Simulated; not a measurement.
Reaction (redistribution): `O=C=[N][Ge]([F])([Cl])[Cl]` + `[OH][Hf]([OH])([OH])[I]` → `[F][Ge]([Cl])([Cl])[I]` + `O=C=[N][Hf]([OH])([OH])[OH]`

Computed with an electronic-structure code on PBE0-D4/def2-TZVP structures; ΔE is electronic, products minus reactants. CCSD(T)/CBS is the MP2 limit (def2-TZVPP, def2-QZVPP) plus CCSD(T) − MP2 in def2-TZVPP, frozen cores. DFT in def2-TZVPP. Elements past krypton have def2 core potentials. For Ge, Hf, I outer-core shells are correlated without core-valence functions, which leaves a few kJ/mol of doubt a bond. Scalar relativity is left out up to krypton. Each species was taken in one conformer, which may not be the lowest.

```
             level  ΔE (kcal/mol)
           BLYP-D4           -7.1
           ωB97M-V           -3.2
     HF/def2-QZVPP           -0.2
SCS-MP2/def2-QZVPP           -2.4
```

**Question.** What does CCSD(T)/CBS give? (An estimate is asked.)

**Answer.** The calculation gave: -3.2 kcal/mol. The listed levels differ from it by -3.9, 0.0, 3.0, 0.8 kcal/mol.

Largest T1 diagnostic among the species: 0.016.

Leaving LDA and LC-ωPBE aside and taking each functional with its dispersion term where it has one, the values, not all of them listed here, spread over 5.6 kcal/mol, from BLYP-D4 to PBE-QIDH. LDA lies +1.3 kcal/mol from PBE without D4. From r2SCAN to r2SCAN0 (25 % exact exchange), in def2-TZVPP and without D4, ΔE moves by +1.1 kcal/mol.

CCSD(T)/CBS has its own doubt, a few kJ/mol and more with outer-core shells, so smaller differences from it don't rank the levels.

Wall times of runs on species here (5 to 10 atoms): BLYP-D4/def2-TZVPP single point (4 runs), 2.1 to 3.4 s each on 2 to 4 threads; PBE0-D4/def2-TZVP vibrational analysis (3 runs), 40 s to 4.1 min each on 2 to 4 threads, plus one NVIDIA H100 GPU for one of the runs. They ran on various AMD EPYC and Arm Neoverse processors. The hosts and some GPUs were shared with other jobs. The program was a development build.
